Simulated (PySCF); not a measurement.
**Quadrupole couplings in (Me)3Hf-O-SiH3**

Geometry:
```json
{"atom": "Hf1", "x (Å)": "-0.291", "y (Å)": "0.021", "z (Å)": "-0.232"}
{"atom": "C2", "x (Å)": "-0.664", "y (Å)": "2.156", "z (Å)": "-0.702"}
{"atom": "C3", "x (Å)": "-2.190", "y (Å)": "-0.840", "z (Å)": "0.528"}
{"atom": "C4", "x (Å)": "0.196", "y (Å)": "-0.989", "z (Å)": "-2.146"}
{"atom": "O5", "x (Å)": "1.167", "y (Å)": "-0.154", "z (Å)": "1.044"}
{"atom": "Si6", "x (Å)": "2.410", "y (Å)": "-0.302", "z (Å)": "2.135"}
{"atom": "H7", "x (Å)": "0.245", "y (Å)": "2.683", "z (Å)": "-1.046"}
{"atom": "H8", "x (Å)": "-1.055", "y (Å)": "2.718", "z (Å)": "0.166"}
{"atom": "H9", "x (Å)": "-1.416", "y (Å)": "2.245", "z (Å)": "-1.509"}
{"atom": "H10", "x (Å)": "-2.096", "y (Å)": "-1.415", "z (Å)": "1.465"}
{"atom": "H11", "x (Å)": "-2.928", "y (Å)": "-0.036", "z (Å)": "0.712"}
{"atom": "H12", "x (Å)": "-2.634", "y (Å)": "-1.516", "z (Å)": "-0.228"}
{"atom": "H13", "x (Å)": "0.512", "y (Å)": "-2.040", "z (Å)": "-2.014"}
{"atom": "H14", "x (Å)": "-0.691", "y (Å)": "-0.998", "z (Å)": "-2.809"}
{"atom": "H15", "x (Å)": "1.005", "y (Å)": "-0.475", "z (Å)": "-2.696"}
{"atom": "H16", "x (Å)": "2.063", "y (Å)": "0.410", "z (Å)": "3.402"}
{"atom": "H17", "x (Å)": "3.658", "y (Å)": "0.292", "z (Å)": "1.569"}
{"atom": "H18", "x (Å)": "2.652", "y (Å)": "-1.745", "z (Å)": "2.438"}
```

Calculated values (PySCF integrals, density fitting): field gradients with picture change, PBE0/pcSseg-1 (x2c-TZVPall-2c with s functions decontracted on Hf), 2c X2C, spin–orbit coupling included (SNSO), gas phase, finite nuclei, structure from PBE0-D3(BJ)/def2-SVP.

Quadrupole moments (barn): 177Hf 3.37, 17O -0.02558. Density functionals give field gradients at transition metals only roughly, most of all for d10 centres.

(1) Give Vzz, the asymmetry η and eQq/h.

(2) What do the heavy atoms' gradients become without picture change?

## Answers

(1) 
```tsv
nucleus	atoms	Vzz (au)	η	eQq/h (MHz)
177Hf	Hf1	-0.347	0.88	-274.9
17O	O5	0.725	0.01	-4.36
```

(2) 
```json
{"atoms": "Hf1", "with picture change": "-0.347", "without": "-0.313"}
```

Vzz in au. Without picture change the untransformed operator acts on decoupled orbitals, whose amplitude near the nucleus is too large, though p and d parts of opposite sign can make the total fall.

The PySCF run behind this (18 atoms in its input) needed 9.9 min of wall time on one thread of Arm Neoverse V1, with a peak memory of 2 GiB. The host was shared with other jobs, which can slow a run.
